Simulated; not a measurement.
Start from `B[SiH2][SiH](C)N` and change one atom or group to get `C[SiH](N)BF`.

PBE0-D4/def2-TZVP geometries, multiplicity 1. Each molecule was computed in one conformer, which needn't be the lowest.

```json
{"property": "LUMO energy (PBE/def2-TZVPP) / eV", "`B[SiH2][SiH](C)N`": "-3.12"}
{"property": "LUMO energy (ωB97M-V/def2-TZVPP) / eV", "`B[SiH2][SiH](C)N`": "-0.37"}
{"property": "HOMO–LUMO gap (PBE0/def2-TZVPP) / eV", "`B[SiH2][SiH](C)N`": "4.53"}
{"property": "size of the dipole moment (PBE/def2-TZVPP) / D", "`B[SiH2][SiH](C)N`": "1.26"}
{"property": "HOMO energy (ωB97M-V/def2-TZVPP) / eV", "`B[SiH2][SiH](C)N`": "-8.81"}
{"property": "LUMO energy (PBE0/def2-TZVPP) / eV", "`B[SiH2][SiH](C)N`": "-2.24"}
```

What does the change do to each property? (An estimate is asked.)

Computed: 
```tsv
property	`C[SiH](N)BF`	shift
LUMO energy (PBE/def2-TZVPP) / eV	-2.44	0.68
LUMO energy (ωB97M-V/def2-TZVPP) / eV	0.50	0.87
HOMO–LUMO gap (PBE0/def2-TZVPP) / eV	5.70	1.17
size of the dipole moment (PBE/def2-TZVPP) / D	1.92	0.66
HOMO energy (ωB97M-V/def2-TZVPP) / eV	-9.46	-0.65
LUMO energy (PBE0/def2-TZVPP) / eV	-1.46	0.78
```

With PBE0 the HOMO falls by 0.39 eV and the LUMO rises by 0.78 eV, so the gap widens by about 1.17 eV. PBE moves the HOMO by -0.11 eV and ωB97M-V by -0.65 eV. Dipoles are sizes alone; their direction can turn.

Positive LUMOs are unbound, so they and the gaps depend on the basis.

Wall times of runs on species here (12 to 15 atoms): PBE0-D4/def2-TZVPP single point (2 runs), 1.6 to 2.9 s each; wB97M-V/def2-TZVPP single point (2 runs), 5.5 to 12 s each; PBE0-D4/def2-TZVP relaxation (2 runs), 22 to 64 s each. They ran on 4 threads of AMD EPYC 9R45 or Arm Neoverse V1. The hosts were shared, and the program was a development build.
